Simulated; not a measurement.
A further run on Cu2(O2CCF3)4(NCMe)2 (C₁₂H₆Cu₂F₁₂N₂O₈).

```yaml
crystal:
  periodic: [false, false, false]
  atoms:
    - {symbol: Cu, position_ang: [0.100529, -0.572649, -1.282509]}
    - {symbol: N, position_ang: [0.592548, -0.476392, -3.402753]}
    - {symbol: C, position_ang: [1.428534, 0.180921, -3.889618]}
    - {symbol: C, position_ang: [2.487720, 1.033339, -4.394593]}
    - {symbol: Cu, position_ang: [-0.090096, -0.373738, 1.351529]}
    - {symbol: N, position_ang: [-0.578614, 0.047577, 3.432845]}
    - {symbol: C, position_ang: [-1.401420, 0.786559, 3.813504]}
    - {symbol: C, position_ang: [-2.443433, 1.725546, 4.182300]}
    - {symbol: O, position_ang: [-1.134471, 1.023825, -1.346806]}
    - {symbol: C, position_ang: [-1.742191, 1.354762, -0.293541]}
    - {symbol: C, position_ang: [-2.789861, 2.490872, -0.477717]}
    - {symbol: F, position_ang: [-3.384248, 2.812469, 0.690825]}
    - {symbol: F, position_ang: [-2.187922, 3.595048, -0.959097]}
    - {symbol: F, position_ang: [-3.743890, 2.107747, -1.343171]}
    - {symbol: O, position_ang: [-1.616287, 0.900452, 0.875065]}
    - {symbol: O, position_ang: [1.661858, 0.716624, -0.997778]}
    - {symbol: C, position_ang: [1.802347, 1.334965, 0.091045]}
    - {symbol: C, position_ang: [2.891640, 2.446509, 0.111378]}
    - {symbol: F, position_ang: [3.875425, 2.111659, 0.964843]}
    - {symbol: F, position_ang: [2.354072, 3.614225, 0.508728]}
    - {symbol: F, position_ang: [3.437059, 2.629240, -1.109974]}
    - {symbol: O, position_ang: [1.188369, 1.179762, 1.180715]}
    - {symbol: O, position_ang: [-1.480338, -1.791630, -1.115678]}
    - {symbol: C, position_ang: [-1.817395, -2.220059, 0.021143]}
    - {symbol: C, position_ang: [-2.989444, -3.244621, 0.044052]}
    - {symbol: F, position_ang: [-3.195193, -3.788484, -1.162286]}
    - {symbol: F, position_ang: [-2.741261, -4.228344, 0.924803]}
    - {symbol: F, position_ang: [-4.117095, -2.603365, 0.424530]}
    - {symbol: O, position_ang: [-1.365962, -1.911487, 1.158529]}
    - {symbol: O, position_ang: [1.332961, -2.099475, -0.860114]}
    - {symbol: C, position_ang: [1.770899, -2.256129, 0.313028]}
    - {symbol: C, position_ang: [2.838001, -3.381082, 0.456394]}
    - {symbol: F, position_ang: [3.414846, -3.366055, 1.664928]}
    - {symbol: F, position_ang: [3.795935, -3.231845, -0.478490]}
    - {symbol: F, position_ang: [2.246001, -4.578996, 0.275549]}
    - {symbol: O, position_ang: [1.454024, -1.650173, 1.372164]}
    - {symbol: H, position_ang: [2.091263, 1.759269, -5.131323]}
    - {symbol: H, position_ang: [2.916871, 1.583977, -3.532103]}
    - {symbol: H, position_ang: [3.283394, 0.429015, -4.872743]}
    - {symbol: H, position_ang: [-3.250190, 1.215638, 4.744494]}
    - {symbol: H, position_ang: [-2.032214, 2.546362, 4.802046]}
    - {symbol: H, position_ang: [-2.862754, 2.148161, 3.245900]}
basis:
  gaussian: {orbitals: def2-SVP, fitting: {mean_field: def2-universal-jkfit}, point_charges: [{charge: 0.50, position_ang: [8.203, -0.191, 0.636]}]}
magnetization: {spin_polarized: false, initial_magnetization: 4}
hamiltonian: {xc: {name: revPBE}, dispersion: d3bjatm}
scf: {omitted_lower_state_checks: [starts]}
output: {forces: true}
```

```sh
$ dft run in.yaml --threads 2 --pin off --events-out ev --progress --plain --max-ram 32768MiB --backend cuda --devices 0, --max-vram 18GiB
```

Output, abridged:

```
Functional definition: revPBE
3230 factors; integrals over basis functions are off by at most 2.4e-1 eV
mean field evaluation 1: about -153650.5910 eV, gradient 1.5e2 eV
mean field evaluation 2: about -153650.5712 eV, gradient 1.5e2 eV
mean field evaluation 4: about -153561.2594 eV, gradient 2.2e2 eV
mean field evaluation 8: about -153694.3345 eV, gradient 3.6e0 eV
mean field evaluation 16: about -153694.4573 eV, gradient 1.0e1 eV
mean field evaluation 32: about -153694.9340 eV, gradient 1.2e-4 eV
mean field -153694.93401107 eV, -5648.1846467387 hartree, gradient 2.2e-6 eV, S^2 6.000000; 0 other end points of the search recorded, 0 dependent functions left out
reference -153694.93412123 eV, -5648.1846507873 hartree; 163, 159 occupied and 405, 409 virtual orbitals, 3230 factors
Total energy: -153698.37043614 eV, -5648.3109330308 hartree
Atom 0 force     0.191879     0.136100     0.418692 eV/Å
Atom 1 force    -0.231105    -0.225404     0.360367 eV/Å
Atom 2 force     0.136906     0.150889    -0.097508 eV/Å
Atom 3 force     0.071904     0.037227    -0.083708 eV/Å
Atom 4 force     0.115781     0.056872    -0.456967 eV/Å
Atom 5 force     0.264731    -0.238563    -0.287830 eV/Å
Atom 6 force    -0.138968     0.143249     0.022777 eV/Å
Atom 7 force    -0.078041     0.062136     0.090731 eV/Å
Atom 8 force     0.325311    -0.180566    -0.572961 eV/Å
Atom 9 force    -0.533045     0.618677    -0.075974 eV/Å
Atom 10 force     0.121737    -0.224592     0.067768 eV/Å
Atom 11 force    -0.109723     0.057615     0.243293 eV/Å
Atom 12 force     0.129061     0.265034    -0.137924 eV/Å
Atom 13 force    -0.244397    -0.054473    -0.239449 eV/Å
Atom 14 force     0.077606    -0.315277     0.716038 eV/Å
Atom 15 force    -0.542556    -1.273766    -1.846644 eV/Å
Atom 16 force     1.877519     1.999028    -0.046831 eV/Å
Atom 17 force    -1.125032    -0.887408    -0.249690 eV/Å
Atom 18 force     0.749356     0.073429     0.546270 eV/Å
Atom 19 force     0.019117     0.496714     0.259437 eV/Å
Atom 20 force     0.260953     0.057250    -0.382733 eV/Å
Atom 21 force    -1.153078    -0.512981     1.659353 eV/Å
Atom 22 force     0.217929     0.340762    -0.792028 eV/Å
Atom 23 force    -0.622376    -0.733031    -0.029728 eV/Å
Atom 24 force     0.161728     0.180296    -0.049529 eV/Å
Atom 25 force    -0.021856    -0.089844    -0.256648 eV/Å
Atom 26 force     0.050493    -0.203518     0.218851 eV/Å
Atom 27 force    -0.335521     0.123821     0.121911 eV/Å
Atom 28 force     0.304076     0.166437     0.696979 eV/Å
Atom 29 force    -1.019617     0.517469    -1.852012 eV/Å
Atom 30 force     2.211312    -2.043545     0.392286 eV/Å
Atom 31 force    -0.977850     0.941544    -0.004544 eV/Å
Atom 32 force     0.219679    -0.018282     0.444432 eV/Å
Atom 33 force     0.548253    -0.135549    -0.490384 eV/Å
Atom 34 force     0.015213    -0.605842    -0.117028 eV/Å
Atom 35 force    -0.895613     1.339817     1.799042 eV/Å
Atom 36 force    -0.005895     0.018497    -0.009465 eV/Å
Atom 37 force    -0.024566     0.001945     0.019277 eV/Å
Atom 38 force    -0.005836    -0.015587    -0.011826 eV/Å
Atom 39 force    -0.005114    -0.014613     0.001906 eV/Å
Atom 40 force     0.008384     0.011987     0.005993 eV/Å
Atom 41 force     0.018335    -0.017202    -0.008193 eV/Å
Dipole moment:    -0.443978     1.026488    -0.092816 e Å
Checks for a lower state left out: starts
```

Run time 21 s (2 threads of AMD EPYC 7R13 on a shared host and a share (18 GiB) of an NVIDIA H100 80GB HBM3), peak host memory 1.3 GiB.

With spin_polarized false and unpaired electrons the run is restricted open-shell.
